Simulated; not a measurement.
Species: Bk11+. Configuration: [Xe] 4f14 5d9 5f2 6s2 6p5 (not the ground configuration). Method: scalar-relativistic Kohn-Sham, LDA (Slater exchange, Perdew-Wang correlation), spin-polarised, spherical densities, finite nucleus; open shells are filled with parallel spins first (spin-orbit coupling, left out, can overturn this in heavy ions); Fermi nuclear charge, rms radius 5.82 fm (estimated from 0.836 A^(1/3) + 0.57 fm); computed with a radial shooting solver on a logarithmic mesh with Libxc functionals.

X-ray form factor f0, the Fourier transform of the density (f0(0) = 86):

sin(theta)/lambda (1/angstrom)  f0 (electrons)
0.05                                    85.476
0.1                                     83.955
0.15                                    81.584
0.2                                     78.576
0.25                                    75.167
0.3                                     71.582
0.4                                     64.572
0.5                                     58.368
0.6                                     53.093
0.8                                     44.590
1                                       37.908
1.25                                    31.439
1.5                                     26.414
2                                       19.201

Cost: the calculation behind this took 0.26 s (wall time) on one thread (processor not recorded).
